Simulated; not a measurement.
# One elementary step

Start structure (C₂H₉NSi, singlet), relaxed at PBE0-D4/def2-TZVP:

Si1  (-0.501, 0.091, 0.659)
N2  (0.648, -0.288, -0.563)
C3  (1.901, -0.957, -0.288)
H4  (0.240, 0.789, 1.748)
H5  (-1.145, -1.106, 1.291)
C6  (-1.838, 1.164, -0.075)
H7  (0.295, -0.473, -1.489)
H8  (1.817, -2.050, -0.226)
H9  (2.648, -0.718, -1.050)
H10  (2.297, -0.606, 0.669)
H11  (-1.420, 2.086, -0.484)
H12  (-2.576, 1.427, 0.686)
H13  (-2.366, 0.641, -0.877)
(Å)

The step: C₂H₉NSi (CN[SiH2]C) → CH₄Si ([CH3][SiH]) + CH₅N ([CH3][NH2]) (still joined by a long Si–N bond); bonds formed: N2–H4; bonds broken: Si1–H4; bonds weakened to dative contacts: Si1–N2. Program: an electronic-structure code. Basis: def2-TZVPP and def2-QZVPP. Cores are frozen in the correlated methods. Extrapolation: Hartree–Fock as exp(−7.88 √X), correlation as X^−2.97. Energies below are by CCSD(T) at an estimated basis limit (MP2 extrapolated from triple and quadruple zeta, plus CCSD(T) − MP2 in triple zeta).

(1) What are the electronic barrier and the energy of the step, from the start structure to the end structure? (An estimate is asked for; the value comes from the calculation.)

The T1 diagnostic stays at or below 0.012. The restricted Hartree–Fock reference is unstable towards an unrestricted one at one or more of these structures.

## Answers

(1) The calculation gives: Barrier 72.90 kcal/mol; step energy 37.89 kcal/mol (uphill); reverse barrier, their difference, 35.01 kcal/mol. Barrier and step energy count from the start structure, the reverse barrier from the end structure.

The saddle point: One imaginary mode of 1551i cm⁻¹.
```
  pair  start (Å)  saddle (Å)  end (Å)
 N2–H4       2.58        1.37     1.02
Si1–N2       1.72        1.89     2.02
Si1–H4       1.49        1.62     2.51
```

Zero-point energy (harmonic, PBE0-D4): ZPE is 67.75 kcal/mol at the start and 65.86 kcal/mol at the saddle, so the barrier goes from 72.90 to 71.01 kcal/mol.

Losses and insertions of silylenes and their heavier kin drive the gas-phase chemistry of silicon and germanium vapour deposition.

Labels in which every atom is bracketed show which atoms are joined, not bond orders.

For scale, one of the runs: CCSD(T)/def2-TZVPP, 261 basis functions, launched by `dft run in.yaml --threads 4 --pin off --events-out ev --progress --plain --max-ram 9574MiB`. The run took 2.2 min on 4 CPU threads of an Arm Neoverse V2 (shared host), with 6.2 GiB of host memory at its peak.
